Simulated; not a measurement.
Reactions of CH9BOSi2 (`C[SiH2]OB[SiH3]`).

Computed with an electronic-structure code on PBE0-D4/def2-TZVP structures; ΔE is electronic, products minus reactants. CCSD(T)/CBS is the MP2 limit (def2-TZVPP, def2-QZVPP) plus CCSD(T) − MP2 in def2-TZVPP, frozen cores. This one scheme is used for every species, atoms too. Functionals use def2-TZVPP. Open shells (•) are unrestricted, without spin–orbit coupling. Spin–orbit coupling would lower the free atoms: a little for B, C, O, Si. Each species was taken in one conformer, which may not be the lowest.

| reaction | B2PLYP (kJ/mol) | PBE-D4 (kJ/mol) | PBE0-D4 (kJ/mol) | CCSD(T)/CBS(def2) (kJ/mol) |
| --- | --- | --- | --- | --- |
| `C[SiH2]OB[SiH3]` → B• + C• + 9 H• + O• + 2 Si• | 4873 | 4927 | 4891 | 4923 |
| `C[SiH2]OB[SiH3]` + `CN[SiH](O)O` → `CN([SiH3])[SiH](O)O` + `BO[SiH2]C` | -72 | -55 | -61 | -73 |
| `C[SiH2]OB[SiH3]` + H₂ → `[SiH3]BO[SiH3]` + CH₄ | -26 | -15 | -18 | -18 |
| `C[SiH2]OB[SiH3]` + `C=C(O)F` → `C=C(F)O[SiH2]C` + `OB[SiH3]` | -7 | -7 | -5 | -5 |
| `C[SiH2]OB[SiH3]` + `CC(N)=S` → `CNC(C)=S` + `[SiH3]BO[SiH3]` | 74 | 74 | 76 | 76 |
| `C[SiH2]OB[SiH3]` + `[SiH3]Cl` → `[SiH3]B[SiH2]Cl` + `C[SiH2]O` | 156 | 139 | 141 | 148 |
| `C[SiH2]OB[SiH3]` + `BO` → `BO[SiH2]C` + `OB[SiH3]` | -2 | 1 | 0 | 0 |
| `C[SiH2]OB[SiH3]` + `N[SiH3]` → `C[SiH2]N[SiH3]` + `OB[SiH3]` | 31 | 24 | 25 | 29 |

Largest T1 diagnostic: 0.016, for `CC(N)=S`.

Wall-clock times of runs on species here (2 to 15 atoms): PBE-D4/def2-TZVPP single point (18 runs), 0.1 to 6.5 s each on 2 to 4 threads, plus one NVIDIA H100 GPU for 2 of the runs; PBE0-D4/def2-TZVP vibrational analysis (14 runs), 0.15 s to 5.2 min each on 2 to 4 threads. They ran on various AMD EPYC, Arm Neoverse and Intel Xeon processors (where recorded). Some hosts and some GPUs were shared, and the program was a development build.
